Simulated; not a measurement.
Rh0.25-, configuration [Kr] 4d(up 4, down 4) 5s(up 1, down 0.25) (fractional occupations, a model configuration).

All-electron calculation, scalar-relativistic Kohn-Sham, r2SCAN, spin-polarised, spherical densities, finite nucleus; meta-GGA in the generalised Kohn-Sham scheme; Fermi nuclear charge, rms radius 4.4945 fm. Program: a radial shooting solver on a logarithmic mesh with Libxc functionals.

Energy parts (hartree):
total: -4784.72194
kinetic: 4955.36566
electron-nucleus: -11551.77061
Hartree: 1950.69875
exchange-correlation: -139.01573

Orbitals (lengths in bohr, moments of r in powers of bohr; <r^-3> diverges for s and p1/2):
orbital  occ.  eigenvalue (hartree)  <r^-3>
1s up       1             -848.3206       -
1s down     1             -848.3201       -
2s up       1             -123.4221       -
2s down     1             -123.4226       -
2p up       3             -110.5037    3246
2p down     3             -110.5040    3246
3s up       1             -22.21271       -
3s down     1             -22.21233       -
3p up       3             -17.92826   566.7
3p down     3             -17.92790   566.7
3d up       5             -11.09584   76.40
3d down     5             -11.09574   76.41
4s up       1              -3.05349       -
4s down     1              -3.05412       -
4p up       3              -1.84524   87.04
4p down     3              -1.84582   87.06
4d up       4              -0.16237   6.162
4d down     4              -0.15631   6.314
5s up       1              -0.12195       -
5s down  0.25              -0.08443       -

The highest occupied level is 5s down at -2.297 eV. Spin moment in Bohr magnetons: 0.75. The spin density at the nucleus is 10.124 e/bohr^3 (1s 0.082, 2s 0.077, 3s -0.016, 4s 0.157, 5s 9.823).

The calculation behind this took 0.28 s of wall time on one thread (processor not recorded).
